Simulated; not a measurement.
Question: Numerical settings for the rutherfordium ion Rf+, [Rn] 5f14 6d1 7s2. Calculated with a radial shooting solver on a logarithmic mesh with Libxc functionals: non-relativistic Kohn-Sham, PBE, spin-polarised, spherical densities, point nucleus; open shells are filled with parallel spins first (spin-orbit coupling, left out, can overturn this in heavy ions); relativity is left out, which matters for an element this heavy. The defaults (mesh step 0.008 in ln r, mesh end at 40 bohr or more with all orbitals vanishing there, Anderson mixing 0.5 over 9 steps, residual threshold near 1e-9 with the energy settled to 1e-9 hartree or 1e-11 of itself, here a cap of 88 iterations) give E = -34341.373 hartree and 7s at -9.971 eV in 14 iterations. Run on one thread of a shared host, so times are rough (Arm Neoverse N1): 0.39 s of CPU time, 0.39 s wall, 14 iterations on 2686 mesh points. One setting is changed at a time: mesh step in ln r 0.012; mesh step in ln r 0.003; mesh step in ln r 0.2; mesh end (bohr) 1; mesh end (bohr) 400; residual threshold 0.001; residual threshold 1e-05; mixing 0.05; linear mixing, mixing 0.2; linear mixing, mixing 0.8; mixing history 20; iteration cap 5. Which runs fail to converge, and which converge to a wrong energy?

Answer: Not converged within the cap: mesh step in ln r 0.2; linear mixing, mixing 0.8; iteration cap 5. Settled on a wrong energy, with an occupied level pushed above zero by the early mesh end: mesh end (bohr) 1 (+513 hartree). Apart from these: no run marked as converged misses the energy by more than 1 mhartree.
